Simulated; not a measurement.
The numbers below are computed, except where a source is named.
The astatine ion At2+, 83 electrons, occupied as [Hg] 6p2 5f1 (not the ground configuration).

Level of theory: Dirac Kohn-Sham, XLYP, spin-unpolarised, spherical densities, finite nucleus; open shells fill j = l - 1/2 first; Fermi nuclear charge, rms radius 5.5391 fm (a radial shooting solver on a logarithmic mesh with Libxc functionals).

Energy parts (eV):
| part | energy |
|---|---|
| total | -623693.19 |
| kinetic | 735351.68 |
| electron-nucleus | -1584241.00 |
| Hartree | 236549.45 |
| exchange-correlation | -11353.32 |

Orbitals (lengths in bohr, moments of r in powers of bohr; <r^-3> diverges for s and p1/2):
\begin{tabular}{lrrrr}
orbital & occ. & eigenvalue (eV) & <r^-3> & <1/r> \\ \hline
1s1/2 & 2 & -95706.77 & - & 107.2 \\
2s1/2 & 2 & -17353.18 & - & 26.67 \\
2p1/2 & 2 & -16698.40 & - & 26.64 \\
2p3/2 & 4 & -14097.74 & 26580 & 20.80 \\
3s1/2 & 2 & -4249.112 & - & 9.767 \\
3p1/2 & 2 & -3950.354 & - & 9.681 \\
3p3/2 & 4 & -3364.118 & 6371 & 8.150 \\
3d3/2 & 4 & -2874.206 & 1123 & 8.052 \\
3d5/2 & 6 & -2750.910 & 901.7 & 7.719 \\
4s1/2 & 2 & -1016.439 & - & 4.163 \\
4p1/2 & 2 & -884.9607 & - & 4.055 \\
4p3/2 & 4 & -738.5350 & 1601 & 3.526 \\
4d3/2 & 4 & -524.5591 & 259.0 & 3.335 \\
4d5/2 & 6 & -497.2524 & 202.8 & 3.218 \\
4f5/2 & 6 & -218.3988 & 46.54 & 2.906 \\
4f7/2 & 8 & -211.9016 & 43.95 & 2.862 \\
5s1/2 & 2 & -206.5928 & - & 1.771 \\
5p1/2 & 2 & -159.5233 & - & 1.653 \\
5p3/2 & 4 & -129.6187 & 323.4 & 1.459 \\
5d3/2 & 4 & -62.5264 & 38.28 & 1.200 \\
5d5/2 & 6 & -58.5805 & 29.36 & 1.157 \\
5f5/2 & 1 & -6.7827 & 0.4150 & 0.3390 \\
5f7/2 & 0 & -6.7329 & 0.3760 & 0.3319 \\
6s1/2 & 2 & -38.7626 & - & 0.6922 \\
6p1/2 & 2 & -27.3872 & - & 0.5939 \\
6p3/2 & 0 & -23.5084 & 41.29 & 0.5267 \\
\end{tabular}

The highest occupied level is 5f5/2 at -6.783 eV. The configuration is held as typed, so some empty levels lie below it. The electron density at the nucleus is 3.506e+06 e/bohr^3. The density falls to 0.001 e/bohr^3 at r = 4.33 bohr. Summed over all electrons, <r^2> = 65.31 bohr^2, which gives a Langevin (diamagnetic) susceptibility term of -51.7 x 10^-6 cm^3/mol.

Run time: the calculation behind this took 0.18 s of wall time on one thread (processor not recorded).
